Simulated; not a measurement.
Task: Coherent X-ray form factor from a spherical all-electron density. Calculated with a radial shooting solver on a logarithmic mesh with Libxc functionals: non-relativistic Kohn-Sham, r2SCAN, spin-polarised, spherical densities, point nucleus; meta-GGA in the generalised Kohn-Sham scheme.

| sin(theta)/lambda (1/angstrom) | f0 (electrons) |
|---|---|
| 0.05 | 104.087 |
| 0.1 | 101.493 |
| 0.15 | 97.602 |
| 0.2 | 92.912 |
| 0.25 | 87.892 |
| 0.3 | 82.904 |
| 0.4 | 73.786 |
| 0.5 | 66.115 |
| 0.6 | 59.666 |
| 0.8 | 49.363 |
| 1 | 41.751 |
| 1.25 | 35.107 |
| 1.5 | 30.248 |
| 2 | 22.349 |

The species is in the configuration that NIST lists as its ground one. Which atom or ion scatters so?

Result: The meitnerium ion Mt4+, [Rn] 5f14 6d5. Extrapolating in s^2 from the first two rows gives f0(0) = 105.0, near the electron count 105; among species with that count, the fall with angle is slower the higher Z, and the table is that of Z = 109; from so few rows the species is fixed only to a neighbour or two.

The run behind this took 0.35 s of wall time on one thread (processor not recorded).
